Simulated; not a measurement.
Isolated molecules relaxed with PBE0-D4/def2-TZVP; ΔE leaves out vibrations. CCSD(T)/CBS is the MP2 limit (def2-TZVPP, def2-QZVPP) plus CCSD(T) − MP2 in def2-TZVPP, frozen cores. This one scheme is used for every species. DFT in def2-TZVPP. One conformer a species, not always the lowest.

`C[SiH2][B](C)[AlH2]` + HCl → `[AlH2][Cl]` + `CB[SiH2]C`  (cleavage of the Al–B bond)

```csv
species,r2SCAN-D4 energy (Eh)
`C[SiH2][B](C)[AlH2]`,-638.88565
HCl,-460.78592
`[AlH2][Cl]`,-703.84322
`CB[SiH2]C`,-395.90211
```

Q: Work out ΔE.

A: ΔE = (-703.84322) + (-395.90211) − (-638.88565) − (-460.78592) = -0.07376 Eh = -46.3 kcal/mol. CCSD(T)/CBS gives -46.4 kcal/mol.

Largest T1 diagnostic among the species: 0.012.

The D4 term adds +1.7 kcal/mol with B3LYP and +1.0 kcal/mol with PBE0; it sums over pairs of atoms, weighted by their polarisabilities, and B3LYP, whose exchange is more repulsive, gets the larger term. From PBE to PBE0 (25 % exact exchange), in def2-TZVPP and without D4, ΔE moves by −1.9 kcal/mol. In def2-TZVPP, CCSD(T) changes the Hartree–Fock value by +7.0 kcal/mol (the triples alone add +0.8 kcal/mol) and MP2 changes it by +4.5 kcal/mol.

B3LYP here is the variant with VWN-RPA as its local correlation; programs differ in this.

Wall-clock times of runs on species here (2 to 15 atoms): PBE0-D4/def2-TZVPP single point (4 runs), 0.2 to 4.5 s each; CCSD(T)/def2-TZVPP single point (4 runs), 0.25 s to 18 min each. They ran on 2 to 4 threads of Arm Neoverse V1 or Arm Neoverse V2 (where recorded). Some hosts were shared, so the times are rough. The program was a development build.
